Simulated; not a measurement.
`[NH2][Zn][B](F)Cl` + HCl → `FB(Cl)Cl` + `[NH2][ZnH]` at 500 K and 1 bar (cleavage of the B–Zn bond).

Isolated molecules relaxed with PBE0-D4/def2-TZVP; ΔE leaves out vibrations. CBS: MP2 limit from def2 TZ/QZ plus the TZ coupled-cluster correction, frozen cores. This one scheme is used for every species. Scalar relativity is left out up to krypton. One conformer a species, not always the lowest.

```csv
species,CCSD(T)/CBS energy (Eh),H − E (kJ/mol),S (J/(mol·K))
`[NH2][Zn][B](F)Cl`,-2418.75113,129.5,427.8
HCl,-460.38127,32.5,201.9
`FB(Cl)Cl`,-1044.28221,50.6,320.5
`[NH2][ZnH]`,-1834.88092,106.3,294.3
```

H − E and S are ideal-gas, rigid-rotor, harmonic terms from PBE0-D4/def2-TZVP, for one conformer and one mirror image of each species. 1 Eh = 2625.50 kJ/mol, R = 8.31446 J/(mol·K).

Question: By hand: ΔE, ΔH, ΔS and ΔG.

Answer: ΔE = (-1044.28221) + (-1834.88092) − (-2418.75113) − (-460.38127) = -0.03073 Eh = -80.7 kJ/mol. Δ(H − E) = 50.6 + 106.3 − 129.5 − 32.5 = -5.1, so ΔH = -85.8 kJ/mol. ΔS = 320.5 + 294.3 − 427.8 − 201.9 = -14.9 J/(mol·K). ΔG = -85.8 − 500 × (-14.9)/1000 = -78.3 kJ/mol.

Question: By hand: the equilibrium constant, and the temperature at which ΔG would vanish if ΔH and ΔS stayed fixed.

Answer: log₁₀ K = −ΔG/(RT ln 10) = 8.2. ΔG = 0 at ΔH/ΔS = 5758 K, far beyond where these terms or the molecules hold.

The number of gas molecules stays the same, so ΔS is small and ΔH decides. A doubt of 5 kJ/mol in ΔE shifts log₁₀ K by 0.5 here. Other conformers and mirror images would add mixing entropy, several J/(mol·K) or more a flexible species. These are equilibria of isolated gas molecules and say nothing of rates. Largest T1 diagnostic: 0.016 (customary marks: 0.02 for closed shells, 0.045 for open ones).

Wall times of runs on species here (2 to 7 atoms): PBE0-D4/def2-TZVP relaxation (4 runs), 0.65 to 49 s each; PBE0-D4/def2-TZVP vibrational analysis (4 runs), 1.5 s to 1.9 min each. They ran on 2 to 4 threads of Arm Neoverse V1 (where recorded). Some hosts were shared, so the times are rough. The program was a development build.
